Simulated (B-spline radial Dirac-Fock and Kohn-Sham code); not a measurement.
Binding energies of Np⁵⁰⁺

System: Np⁵⁰⁺, 1s2 2s2 2p6 3s2 3p6 3d10 4s2 4p6 4d7; nuclear rms radius 5.7436 fm (A = 237).

The computed values come from a radial atomic solver: multi-electron Dirac-Fock with separately optimised hole states, Breit and Lamb-shift corrections added in first order. No correlation. Energies are counted from the vacuum level. Not every subshell is listed.

All terms are in eV, carry their sign (relaxation lowers the binding energy) and add up to the binding energy; ⟨r⟩ is the mean radius of the orbital in the initial state.

| subshell | −ε (Koopmans) | relaxation | Breit | QED | binding energy | ⟨r⟩ (bohr) |
| --- | --- | --- | --- | --- | --- | --- |
| 1s | 122033.6 | -72.21 | -500.32 | -266.16 | 121194.9 | 0.013 |
| 2s | 25099.2 | -30.86 | -63.78 | -44.36 | 24960.2 | 0.056 |
| 2p1/2 | 24273.9 | -36.53 | -104.35 | -3.71 | 24129.3 | 0.045 |
| 2p3/2 | 20229.3 | -30.52 | -56.02 | -5.85 | 20136.9 | 0.055 |
| 3s | 8242.3 | -8.91 | -13.71 | -10.67 | 8209.0 | 0.143 |
| 3p1/2 | 7873.5 | -10.06 | -22.28 | -1.23 | 7839.9 | 0.135 |
| 3p3/2 | 6908.5 | -8.13 | -11.57 | -1.64 | 6887.1 | 0.152 |
| 3d5/2 | 6143.8 | -9.91 | -6.82 | 0.23 | 6127.3 | 0.137 |
| 4s | 3692.8 | -1.51 | -4.29 | -3.36 | 3683.6 | 0.294 |
| 4p1/2 | 3521.6 | -1.66 | -6.80 | -0.37 | 3512.7 | 0.289 |
| 4p3/2 | 3215.1 | -1.32 | -3.45 | -0.53 | 3209.8 | 0.316 |
| 4d | 2921.8 | -1.44 | -2.24 | 0.12 | 2918.2 | 0.311 |

For the deepest level, K (1s), the Breit terms make up -0.413 % of the binding energy, QED -0.220 % and orbital relaxation -0.060 %.

Going to the tabulated ground configuration of the next ion removes an electron from N4,5 (4d), computed at 2918.2 eV. NIST lists 2894 ± 4 eV as the ionisation energy of this species (theoretical), -24.21 eV from the computed value. Where a p, d or f shell is open in either ion the computed value averages over both j values and all terms, while the table refers to the lowest levels; that difference holds spin-orbit splitting (largest in heavy or highly charged ions), term energies where several electrons share open shells, and correlation, and it can reach 10 % or more.
